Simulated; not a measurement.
All-electron atom: Eu V in [Kr] 4d10 4f6 5s1 5p6 (not the ground configuration). Method: Dirac Kohn-Sham, PBE, spin-unpolarised, spherical densities, finite nucleus; open shells fill j = l - 1/2 first; Fermi nuclear charge, rms radius 5.1115 fm; computed with a radial shooting solver on a logarithmic mesh with Libxc functionals.

Radial electron density D(r) = 4 pi r^2 rho(r):

r (bohr)  D(r) (e/bohr)
0.001409          6.840
0.001628          8.595
0.00188           10.75
0.002171          13.39
0.002507          16.57
0.002895          20.38
0.003344          24.87
0.003831          29.78
0.004424          35.69
0.00511           42.28
0.005901          49.44
0.006815          56.95
0.007871          64.48
0.00909           71.60
0.01041           77.47
0.01203           82.27
0.01389           85.14
0.01604           85.80
0.01853           84.34
0.02139           81.36
0.02471           77.99
0.02831           75.85
0.03269           76.18
0.03776           80.24
0.0436            87.97
0.05036           97.70
0.05816           106.4
0.06716           110.7
0.07695           108.7
0.08887           100.7
0.1026            90.61
0.1185            83.82
0.1369            84.24
0.1581            90.79
0.1826            97.07
0.2092            95.70
0.2416            83.26
0.279             63.83
0.3222            46.89
0.3721            39.85
0.4297            42.23
0.4963            46.82
0.5686            46.57
0.6566            39.65
0.7583            29.31
0.8758            20.15
1.011             14.36
1.168             11.30
1.349             9.223
1.546             7.134
1.785             4.725
2.061             2.608
2.381             1.173
2.749            0.4220
3.175            0.1178
3.667           0.02449
4.201          0.004089
4.852         0.0004282

D(r) has 4 maxima, at r = 0.0155, 0.0688, 0.192, 0.529 bohr, and minima at 0.0299, 0.126, 0.381 bohr, inside which lie 2.01, 11.18, 29.31 electrons.

The calculation behind this took 0.17 s on one thread (processor not recorded).
